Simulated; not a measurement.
Species: the neptunium ion Np5+. Configuration: [Hg] 5f(5/2: 3, 7/2: 0) 6p(1/2: 2, 3/2: 3) (not the ground configuration).

Method: Dirac Kohn-Sham, PBE, spin-unpolarised, spherical densities, finite nucleus; Fermi nuclear charge, rms radius 5.7436 fm; computed with a radial shooting solver on a logarithmic mesh with Libxc functionals.

Energy parts (hartree):
total: -28855.1403
kinetic: 35492.8336
electron-nucleus: -74433.6264
Hartree: 10571.9763
exchange-correlation: -486.3239

Orbitals (lengths in bohr, moments of r in powers of bohr; r(90%) holds 90 % of the orbital's charge):
orbital,occ.,eigenvalue (hartree),<r^2>,r(90%),<1/r>
1s1/2,2,-4365.398,0.0002542,0.0249,124.8
2s1/2,2,-820.3357,0.003737,0.0881,31.65
2p1/2,2,-792.2572,0.002565,0.0762,31.64
2p3/2,4,-643.8422,0.003729,0.0899,23.08
3s1/2,2,-209.3206,0.02417,0.214,11.51
3p1/2,2,-196.3489,0.02167,0.206,11.42
3p3/2,4,-162.0571,0.02778,0.232,9.158
3d3/2,4,-141.2668,0.02081,0.207,9.062
3d5/2,6,-134.3484,0.02244,0.214,8.610
4s1/2,2,-55.16582,0.1119,0.451,4.935
4p1/2,2,-49.26241,0.1113,0.453,4.827
4p3/2,4,-40.27225,0.1386,0.504,4.050
4d3/2,4,-30.80774,0.1376,0.512,3.871
4d5/2,6,-29.15892,0.1463,0.527,3.712
4f5/2,6,-16.71662,0.1391,0.534,3.449
4f7/2,8,-16.28281,0.1433,0.542,3.390
5s1/2,2,-13.84957,0.4774,0.922,2.198
5p1/2,2,-11.53111,0.5169,0.965,2.088
5p3/2,4,-9.37060,0.6427,1.08,1.799
5d3/2,4,-5.95188,0.8060,1.22,1.581
5d5/2,6,-5.62805,0.8585,1.26,1.522
6s1/2,2,-3.65861,2.180,1.97,0.9551
6p1/2,2,-2.94581,2.615,2.17,0.8637
6p3/2,3,-2.53569,3.267,2.42,0.7555
5f5/2,3,-2.02547,1.792,1.91,1.056
5f7/2,0,-1.98325,1.858,1.95,1.035

The highest occupied level is 5f5/2 at -55.116 eV. The electron density at the nucleus is 6.755e+06 e/bohr^3. The density falls to 0.001 e/bohr^3 at r = 3.26 bohr. Summed over all electrons, <r^2> = 42.56 bohr^2, which gives a Langevin (diamagnetic) susceptibility term of -33.7 x 10^-6 cm^3/mol.

Timing: the calculation behind this took 0.17 s of wall time on one thread (processor not recorded).
